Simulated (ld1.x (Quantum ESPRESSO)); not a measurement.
## Pseudopotential generation for promethium: PAW, PBEsol, scalar-relativistic.

* Element: promethium (Pm)
* Generator: ld1.x (Quantum ESPRESSO) 7.5
* Type: PAW
* Functional: PBEsol
* Relativity: scalar-relativistic
* Frozen core: [Kr] 4d10
* Valence charge: 15
* Reference configuration: 4f5 5s2 5p6 5d0 6s1.5 6p0 (charge +0.5)
* Partial waves: 5s (bound): rcut 2.45, rcutus 2.75 bohr; 6s (bound): rcut 2.45, rcutus 2.75 bohr; 5p (bound): rcut 2.30, rcutus 2.95 bohr; 6p (bound, empty): rcut 2.30, rcutus 2.95 bohr; 5d (bound, empty): rcut 2.90, rcutus 3.45 bohr; 5d channel at 0.4 Ry: rcut 2.90, rcutus 3.45 bohr; 4f (bound): rcut 0.90, rcutus 1.05 bohr; 4f channel at 0.75 Ry: rcut 0.90, rcutus 1.05 bohr
* Local potential: all-electron potential smoothed inside 1.45 bohr (lloc = -1)
* Core correction: Bessel-smoothed model core, default radius (core density twice the valence density)
* Augmentation charge: BESSEL, radius 0.70 bohr

Question: Does the generator finish with these settings?

Answer: Yes, a potential is produced and its reference levels are reproduced.

Question: Is the overlap operator S = 1 + Σ q|β⟩⟨β| positive definite (Bessel basis up to 400 Ry)?

Answer: No: its lowest eigenvalue is -0.521, in the p channel, so the generalised eigenproblem breaks down once the basis is large enough.

Test run stopped at test 1 of 7 (negative rho).

The ghost test of this file was not conclusive. Its overlap operator is not positive definite in a basis up to 400 Ry (lowest eigenvalue s -0.06, p -0.52, d -0.50), so the file is unfit for use: the generalised eigenproblem breaks down once the basis is large enough, and its test numbers describe a broken file.

Run time: the run behind this took 2.9 s of wall time on one thread (processor not recorded).
